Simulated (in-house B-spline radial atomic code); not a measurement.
## Two electrons outside the [Rn] 5f14 core: the meitnerium ion Mt⁷⁺

Computed with a B-spline radial code for spherical atoms: configuration interaction (CI) of the two valence electrons in the field of the frozen Dirac-Fock core, alone and with many-body perturbation theory for the core (screened one- and two-electron correlation potentials), Breit and QED terms; no-pair Dirac Hamiltonian, finite nucleus. Labels give the configuration (outer n counted up each series) and the leading LS term, or the jj pair where no LS term holds 70 %.

The lowest nd levels tend to come out too strongly bound in this method, by some 0.05 to 0.2 eV for each d electron where measurements exist, which shifts their lines and rates.

Command:
```bash
python run_mb.py task.json out
```
Settings (nuclear radius in fm, box in bohr, cutoff in hartree):
```
basis_form          3
Z                   109
core_configuration  [Rn] 5f14
rms_radius          6.01962
mass_number         277
speed_of_light      137.036
box_radius          10.0
lmax                6
intervals           61
virtual_cutoff      23762.0
```

Cost of the run: 4.1 min on 1 thread of Arm Neoverse N1, with other jobs on the host.

Excitation energies (cm⁻¹):

```tsv
level	purity of the LS term	CI alone	CI + MBPT + Breit + QED	Landé g of the LS mixture
6d2 3F2	0.786	0	0	0.75
6d2 3P0	0.797	17378	17558	-
6d2 3F3	0.997	22331	24690	1.08
6d2 (3/2,5/2)2	0.449 (3P)	30534	32936	1.17
6d2 (3/2,5/2)4	0.519 (1G)	32744	35360	1.12
6d2 3P1	0.997	34367	36346	1.50
6d2 (5/2,5/2)4	0.521 (3F)	?	?	?
6d2 (5/2,5/2)2	0.525 (3P)	56122	61086	1.25
6d2 1S0	0.797	76154	82668	-
6d7s 3D1	1.0	83210	88615	0.50
6d7s 3D2	0.785	86890	92661	1.13
6d7s 3D3	1.0	108261	116235	1.33
6d7s 1D2	0.787	?	?	?
6d7p 3F°2	0.727	168989	177637	0.77
6d7p (3/2,1/2)°1	0.564 (3D)	176891	184172	0.79
7s2 1S0	0.998	178114	188759	-
6d7p (5/2,1/2)°2	0.414 (3P)	199938	209292	1.26
6d7p (5/2,1/2)°3	0.498 (3F)	200880	210990	1.12
6d7p (3/2,3/2)°2	0.482 (3D)	238604	249908	1.04
6d7p (3/2,3/2)°1	0.509 (3P)	241203	253667	1.07
```

(1) Where does 6d7s 1D2 lie?

(2) Where does 6d2 (5/2,5/2)4 lie?

(3) What is the first ionisation energy?

Some electric-dipole lines (reduced elements in atomic units, length form; vacuum wavelengths from the computed energies):

```tsv
upper	lower	D bare (size)	D with core polarisation (size)	λ (nm)	A (s⁻¹)
6d7p 3F°2	6d2 3F2	1.64	1.37	56.295	4.3e+09
6d7p 3F°2	6d2 3F3	0.00608	0.00307	65.382	1.4e+04
6d7p (3/2,1/2)°1	6d2 3F2	1.5	1.26	54.297	6.7e+09
6d7p (3/2,1/2)°1	6d2 3P0	0.842	0.713	60.019	1.6e+09
6d7p (5/2,1/2)°2	6d2 3F2	0.156	0.132	47.78	6.5e+07
6d7p (5/2,1/2)°2	6d2 3F3	1.28	1.07	54.171	2.9e+09
6d7p (5/2,1/2)°3	6d2 3F2	0.29	0.235	47.396	1.5e+08
6d7p (5/2,1/2)°3	6d2 3F3	1.45	1.21	53.677	2.8e+09
6d7p (3/2,3/2)°2	6d2 3F2	0.342	0.308	40.015	6e+08
6d7p (3/2,3/2)°2	6d2 3F3	1.46	1.33	44.401	8.2e+09
```

Weak lines are less accurate than strong ones.

Answers

(1) 117880 cm⁻¹ in CI alone and 125997 cm⁻¹ with all corrections; g = 1.04.

(2) 52731 cm⁻¹ in CI alone and 57149 cm⁻¹ with all corrections; g = 1.13.

(3) 95.952 eV to the 6d3/2 state of the next ion (93.669 eV from CI alone). NIST lists 94 ± 2.1 eV (tabulated theory).
